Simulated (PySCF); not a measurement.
## Correlation energy of Np⁶⁶⁺ (neptunium, charge +66)

[Ar] 3d9, 2D determinant. All numbers are calculated (PySCF 2.14, scalar relativity by spin-free X2C-1e, in an uncontracted even-tempered set (17 s from 20 bohr⁻², ratio 2.5; 13 p from 26 bohr⁻², ratio 2.5; 7 d from 26 bohr⁻², ratio 2.5; 4 f from 100 bohr⁻², ratio 2.7; 3 g from 150 bohr⁻², ratio 2.7)). Frozen: [Ne]; 17 electrons correlated; the 27 highest virtual orbitals of each spin left out.

MP2 pair energies summed by pair of shells (mhartree):

| pair | energy | share (%) |
| --- | --- | --- |
| 3d-3d | -335.06 | 45.1 |
| 3p-3d | -240.64 | 32.4 |
| 3p-3p | -70.69 | 9.5 |
| 3s-3d | -54.77 | 7.4 |
| 3s-3p | -36.66 | 4.9 |
| 3s-3s | -5.68 | 0.8 |

Total MP2 correlation energy: -743.50 mhartree.

At this charge the one-electron X2C treatment keeps the bare 1/r₁₂, with no two-electron picture change or Breit term. The effect here is smaller than on the frozen 1s shell; and a scalar Hamiltonian misses the large spin-orbit splitting of the p shells.
